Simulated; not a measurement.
Results of a calculation; reference values are marked as such.
Numerical settings for the americium ion Am3+, [Rn] 5f6. Code: a radial shooting solver on a logarithmic mesh with Libxc functionals. Model: Dirac Kohn-Sham, BLYP, spin-unpolarised, spherical densities, finite nucleus; open shells are shared between the two j in proportion to 2j + 1; Fermi nuclear charge, rms radius 5.9048 fm. The defaults (mesh step 0.008 in ln r, mesh end at 40 bohr or more with all orbitals vanishing there, Anderson mixing 0.5 over 9 steps, residual threshold near 1e-9 with the energy settled to 1e-9 hartree or 1e-11 of itself, here a cap of 70 iterations) give E = -30495.897 hartree and 5f7/2 at -28.560 eV in 15 iterations. Run on one thread of a shared host, so times are rough (Arm Neoverse V1): 0.21 s of CPU time, 0.21 s wall, 15 iterations on 2259 mesh points. Changes against that run (0 stands for a change within the tolerance of the run):

mesh step in ln r 0.005: iterations 16; converged yes; E (mhartree) 0; e(5f7/2) (meV) 0; CPU (s) 0.33
mesh step in ln r 0.02: iterations 15; converged yes; E (mhartree) +0.00253; e(5f7/2) (meV) 0; CPU (s) 0.09
mesh step in ln r 0.08: iterations 4; converged no; E (mhartree) diverged; CPU (s) 0.02
residual threshold 1e-05: iterations 12; converged yes; E (mhartree) 0; e(5f7/2) (meV) +0.383; CPU (s) 0.19
residual threshold 1e-13: iterations 35; converged yes; E (mhartree) 0; e(5f7/2) (meV) 0; CPU (s) 0.34
mixing 1.5: iterations 17; converged yes; E (mhartree) 0; e(5f7/2) (meV) 0; CPU (s) 0.23
linear mixing, mixing 0.8: iterations 70; converged no; E (mhartree) +0.00847; e(5f7/2) (meV) +31.2; CPU (s) 1
linear mixing, mixing 0.2: iterations 70; converged no; E (mhartree) 0; e(5f7/2) (meV) 0; CPU (s) 0.71
mixing history 3: iterations 17; converged yes; E (mhartree) 0; e(5f7/2) (meV) 0; CPU (s) 0.23
iteration cap 5: iterations 5; converged no; E (mhartree) +19.8; e(5f7/2) (meV) -1.76e+03; CPU (s) 0.09

No run marked as converged misses the energy by more than 1 mhartree. A mesh that ends early acts as a hard wall.
